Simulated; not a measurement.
Reactions of CH₆SeSi, SMILES `C[Se][SiH3]`.

Gas-phase electronic energies from the program, PBE0-D4/def2-TZVP geometries. CBS: MP2 limit from def2 TZ/QZ plus the TZ coupled-cluster correction, frozen cores. This one scheme is used for every species. Double bonds are as drawn, so ΔE can hold a change between cis and trans. DFT in def2-TZVPP. No spin–orbit coupling; open shells (•) take unrestricted orbitals. For Ge, Se outer-core shells are correlated without core-valence functions, which leaves a few kJ/mol of doubt a bond. Scalar relativity is left out up to krypton. One conformer a species, not always the lowest.

| reaction | ωB97X-V (kJ/mol) | HF/CBS(def2) (kJ/mol) | CCSD(T)/CBS(def2) (kJ/mol) |
| --- | --- | --- | --- |
| `C[Se][SiH3]` + acetonitrile → `C[Se]CC#N` + SiH₄ | 104 | 113 | 106 |
| `C[Se][SiH3]` + `CC[Se][SiH3]` → `C[Se][Se][SiH3]` + `CC[SiH3]` | 7 | 10 | 8 |
| `C[Se][SiH3]` + `N[BH][GeH3]` → `[SiH3][Se][GeH3]` + `CBN` | -117 | -131 | -116 |
| `C[Se][SiH3]` + `F[C](F)F`• → `C[Se][SiH2]`• + trifluoromethane | -75 | -59 | -85 |
| `C[Se][SiH3]` + `C/C=C(\O)Cl` → dimethyl selenide + `O/C(Cl)=C/[SiH3]` | 57 | 64 | 59 |
| `C[Se][SiH3]` + acetylene → `C#C[Se][SiH3]` + CH₄ | -18 | -12 | -16 |
| `C[Se][SiH3]` + `CSBO` → `CSBO[SiH3]` + `C[SeH]` | -29 | -48 | -28 |
| `C[Se][SiH3]` → `[SiH3]C[SeH]` | 61 | 66 | 62 |
| `C[Se][SiH3]` + `N#CCC#N` → `C[Se]CC#N` + `N#C[SiH3]` | 21 | 23 | 19 |
| `C[Se][SiH3]` + `O=CCBCl` → `[SiH3][Se]BCl` + `CCC=O` | -67 | -64 | -73 |

Largest T1 diagnostic: 0.014, for `F[C](F)F`•.

Wall-clock times of runs on species here (4 to 12 atoms): PBE0-D4/def2-TZVPP single point (28 runs), 0.25 to 7 s each; wB97X-V/def2-TZVPP single point (28 runs), 0.75 to 18 s each; CCSD(T)/def2-TZVPP single point (28 runs), 0.55 s to 4.2 min each; PBE0-D4/def2-TZVP vibrational analysis (24 runs), 1.7 s to 4 min each. They ran on 2 to 4 threads of various AMD EPYC, Arm Neoverse and Intel Xeon processors (where recorded). Some hosts were shared, and the program was a development build.
